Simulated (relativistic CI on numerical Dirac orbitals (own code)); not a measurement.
**Level scheme of Hs⁶⁵⁺**

Calculated at this level of theory: Dirac-Coulomb-Breit CI, orbitals from a KLI potential per configuration, QED by a radiative potential, unscaled Slater integrals (own radial code, finite nucleus).

CI space (outside the closed core [Ar] 3d10): 4s2 4p6 4d7, 4s2 4p6 4d6 4f, 4s2 4p5 4d8, 4s2 4p5 4d7 4f, 4s 4p6 4d8, 4s 4p6 4d7 4f, 4s2 4p6 4d6 5s, 4s2 4p6 4d5 4f 5s, 4s2 4p6 4d6 5p, 4s2 4p5 4d7 5s, 4s2 4p6 4d6 5f, 4s2 4p6 4d5 5s 5p, 4p6 4d8 4f, 4s2 4p6 4d6 6s, 4s 4p6 4d7 5s, 4p6 4d9, 4p5 4d10, 4p5 4d9 4f, 4s2 4p6 4d5 5s2, 4s2 4p6 4d4 4f 5s2, 4s2 4p5 4d5 4f 5s2, 4s 4p6 4d5 4f 5s2, 4p6 4d8 5s, 4p5 4d9 5s, 4p5 4d8 4f 5s, 4p6 4d7 5s2, 4p6 4d6 4f 5s2, 4p5 4d8 5s2, 4p5 4d7 4f 5s2. Double excitations out of closed p, d and f shells are left out; levels of such configurations are missing from the list, as are those of other unlisted configurations, and high levels can miss mixing partners.

The lowest level is 4s2 4p6 4d7 4F_9/2, with 52 % of that term; Hund's rules for 4s2 4p6 4d7 give 4F with J = 9/2, in agreement.

```
No.   Configuration  Term     J   E (eV)    %  Landé g  Lifetime (s)
  1     4s2 4p6 4d7    4F   9/2    0.000   52    1.200              
  2     4s2 4p6 4d7    2P   3/2    9.175   49    1.198              
  3     4s2 4p6 4d7    2D   5/2   15.528   53    1.200      1.30e-01
  4     4s2 4p6 4d7    4F   7/2  125.730   80    1.164      3.81e-08
  5     4s2 4p6 4d7    4F   9/2  130.067   41    1.115      7.05e-08
  6     4s2 4p6 4d7    4P   3/2  132.976   38    1.053      4.03e-08
  7     4s2 4p6 4d7    4P   5/2  134.453   55    1.367      6.96e-08
  8     4s2 4p6 4d7    2P   1/2  135.258   52    1.622      5.79e-08
  9     4s2 4p6 4d7    2H  11/2  135.958  100    1.079      8.16e-07
 10     4s2 4p6 4d7    2F   7/2  141.586   63    1.047      3.32e-07
 11     4s2 4p6 4d7    2F   5/2  143.634   54    1.024      1.61e-07
 12     4s2 4p6 4d7    2D   3/2  157.928   88    0.813      1.26e-07
 13     4s2 4p6 4d7    4F   5/2  256.443   70    1.074      2.19e-08
 14     4s2 4p6 4d7    4P   3/2  259.471   37    1.133      2.57e-08
 15     4s2 4p6 4d7    2H   9/2  262.737   55    1.004      4.15e-08
 16     4s2 4p6 4d7    4P   1/2  263.635   52    1.693      3.41e-08
 17     4s2 4p6 4d7    2G   7/2  264.327   48    1.024      4.13e-08
 18     4s2 4p6 4d7    2D   5/2  282.122   63    1.164      3.60e-08
 19      4d6(3F) 4f   4G°   9/2  354.957   22    1.075      7.91e-11
 20      4d6(3F) 4f   4F°   7/2  359.861   21    1.135      4.57e-11
 21      4d6(3F) 4f   4H°  11/2  359.922   21    1.102      6.53e-10
 22      4d6(3F) 4f   4D°   5/2  362.445   20    1.202      9.23e-11
 23      4d6(3P) 4f   4D°   3/2  363.238   25    1.081      5.28e-10
 24      4d6(3P) 4f   4D°   1/2  363.511   55    0.364      8.26e-11
 25      4d6(3F) 4f   2I°  13/2  366.198   24    1.073      8.89e-05
 26      4d6(1D) 4f   2F°   5/2  366.262   25    1.016      1.32e-10
 27      4d6(3F) 4f   4P°   3/2  368.362   18    1.331      4.26e-11
 28      4d6(1D) 4f   2H°   9/2  369.757   24    1.037      2.08e-08
 29      4d6(1D) 4f   2G°   7/2  372.783   21    1.041      7.61e-10
 30      4d6(1S) 4f   2F°   5/2  385.888   33    0.894      4.68e-10
 31     4s2 4p6 4d7    2D   3/2  392.524   49    0.810      1.72e-08
 32      4d6(3F) 4f   4H°  13/2  400.281   40    1.167      9.14e-07
 33      4d6(3F) 4f   2F°   7/2  401.741   29    1.178      2.20e-11
 34      4d6(3F) 4f   4I°  15/2  403.738   43    1.173      2.85e-06
 35      4d6(3F) 4f   4F°   9/2  406.251   26    1.182      4.70e-12
 36      4d6(3P) 4f   4G°  11/2  408.455   39    1.175      3.23e-10
 37      4d6(3P) 4f   2D°   3/2  409.300   31    1.118      1.84e-11
 38      4d6(1G) 4f   2P°   1/2  409.698   31    1.270      9.06e-12
 39      4d6(3P) 4f   4F°   9/2  411.968   30    1.170      2.19e-11
 40      4d6(3F) 4f   2D°   5/2  418.453   19    1.144      3.59e-12
 41      4d6(3F) 4f   4G°  11/2  421.324   24    1.144      1.00e-12
 42      4d6(1G) 4f   2D°   3/2  427.942   25    1.191      1.29e-12
 43  4s2 4p6 4d6 4f   2F°   5/2  428.758   21    1.140      1.86e-12
 44      4d6(1S) 4f   2F°   7/2  429.389   27    1.143      2.82e-12
 45      4d6(1D) 4f   2F°   7/2  430.598   24    1.151      3.50e-12
```

Energies count from the lowest computed level; ° marks odd parity; lifetimes are radiative, by E1, M1, E2, M2, E3 decay to levels of this space only; some are left blank where a channel outside the calculation adds to the decay or the decay crosses a small, uncertain gap. Percentages are summed over parent terms; the parents shown are those of the largest component, closed shells are left out there.

The mean weight of the leading LS term, summed over parents, in these 45 levels is 40 %, and that of the leading jj configuration (from the same eigenvectors) 96 %, so jj coupling describes them better and the LS labels are nominal.

At this charge energies of transitions that change n are usually good to better than 1 %, and those within a shell (Δn = 0) to a few per cent.

LS names give the leading component of a level, which can be under half, so a name can repeat, a term be missing and a line seem to break the LS rules.

The run behind this took 21 s (wall time) on one thread of Intel Xeon Platinum 8259CL (Skylake/Cascade Lake). The host was shared with other jobs, which can slow a run.
